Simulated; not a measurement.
Results of a calculation; reference values are marked as such.
Species: the darmstadtium ion Ds17+. Configuration: [Hg] 5f(5/2: 6, 7/2: 5) 6p(1/2: 2, 3/2: 0) (not the ground configuration).

Code: a radial shooting solver on a logarithmic mesh with Libxc functionals. Model: Dirac Kohn-Sham, relativistic LDA (MacDonald-Vosko exchange, VWN5 correlation), spin-unpolarised, spherical densities, finite nucleus; Fermi nuclear charge, rms radius 6.05 fm (estimated from 0.836 A^(1/3) + 0.57 fm).

Energy parts (eV):
part                       energy
total                 -1219330.58
kinetic                1695319.79
electron-nucleus      -3307162.22
Hartree                 406181.86
exchange-correlation    -13670.01

Orbitals (lengths in bohr, moments of r in powers of bohr; r(90%) holds 90 % of the orbital's charge):
| orbital | occ. | eigenvalue (eV) | r(90%) | <r> | <r^4> | <1/r> | small-component weight |
|---|---|---|---|---|---|---|---|
| 1s1/2 | 2 | -180901.1 | 0.0194 | 0.01024 | 7.178e-08 | 176.2 | 1.95e-01 |
| 2s1/2 | 2 | -36709.74 | 0.0677 | 0.04198 | 8.721e-06 | 46.87 | 4.79e-02 |
| 2p1/2 | 2 | -35744.48 | 0.0573 | 0.03278 | 4.600e-06 | 47.30 | 4.84e-02 |
| 2p3/2 | 4 | -26151.96 | 0.0745 | 0.04572 | 0.00001291 | 28.03 | 3.71e-02 |
| 3s1/2 | 2 | -10038.54 | 0.165 | 0.1108 | 0.0003122 | 16.53 | 1.68e-02 |
| 3p1/2 | 2 | -9571.129 | 0.157 | 0.1026 | 0.0002527 | 16.55 | 1.69e-02 |
| 3p3/2 | 4 | -7257.533 | 0.189 | 0.1257 | 0.0005314 | 11.40 | 1.35e-02 |
| 3d3/2 | 4 | -6528.385 | 0.167 | 0.1071 | 0.0003199 | 11.31 | 1.34e-02 |
| 3d5/2 | 6 | -6120.169 | 0.175 | 0.1135 | 0.0003875 | 10.51 | 1.27e-02 |
| 4s1/2 | 2 | -3073.471 | 0.341 | 0.2377 | 0.005869 | 7.058 | 6.53e-03 |
| 4p1/2 | 2 | -2846.218 | 0.339 | 0.2332 | 0.005667 | 6.979 | 6.46e-03 |
| 4p3/2 | 4 | -2190.244 | 0.397 | 0.2756 | 0.01076 | 5.219 | 5.15e-03 |
| 4d3/2 | 4 | -1836.330 | 0.394 | 0.2668 | 0.01022 | 5.058 | 4.94e-03 |
| 4d5/2 | 6 | -1727.307 | 0.409 | 0.2782 | 0.01195 | 4.771 | 4.66e-03 |
| 4f5/2 | 6 | -1259.833 | 0.392 | 0.2573 | 0.009868 | 4.561 | 4.32e-03 |
| 4f7/2 | 8 | -1227.798 | 0.399 | 0.2627 | 0.01061 | 4.454 | 4.21e-03 |
| 5s1/2 | 2 | -1023.522 | 0.661 | 0.4698 | 0.08454 | 3.277 | 2.48e-03 |
| 5p1/2 | 2 | -922.5279 | 0.677 | 0.4776 | 0.09236 | 3.177 | 2.37e-03 |
| 5p3/2 | 4 | -733.5457 | 0.790 | 0.5588 | 0.1715 | 2.499 | 1.86e-03 |
| 5d3/2 | 4 | -585.1714 | 0.845 | 0.5886 | 0.2213 | 2.310 | 1.64e-03 |
| 5d5/2 | 6 | -557.1616 | 0.878 | 0.6120 | 0.2576 | 2.196 | 1.54e-03 |
| 5f5/2 | 6 | -379.4547 | 1.02 | 0.6863 | 0.4477 | 1.880 | 1.17e-03 |
| 5f7/2 | 5 | -373.1444 | 1.03 | 0.6985 | 0.4785 | 1.841 | 1.14e-03 |
| 6s1/2 | 2 | -421.4495 | 1.26 | 0.9078 | 1.122 | 1.563 | 8.50e-04 |
| 6p1/2 | 2 | -381.8280 | 1.32 | 0.9480 | 1.347 | 1.484 | 7.85e-04 |
| 6p3/2 | 0 | -329.6882 | 1.50 | 1.084 | 2.276 | 1.239 | 6.39e-04 |

The highest occupied level is 5f7/2 at -373.14 eV. The electron density at the nucleus is 2.852e+07 e/bohr^3. The density falls to 0.001 e/bohr^3 at r = 1.97 bohr. Summed over all electrons, <r^2> = 19.21 bohr^2, which gives a Langevin (diamagnetic) susceptibility term of -15.2 x 10^-6 cm^3/mol.

Timing: the calculation behind this took 0.14 s (wall time) on one thread (processor not recorded).
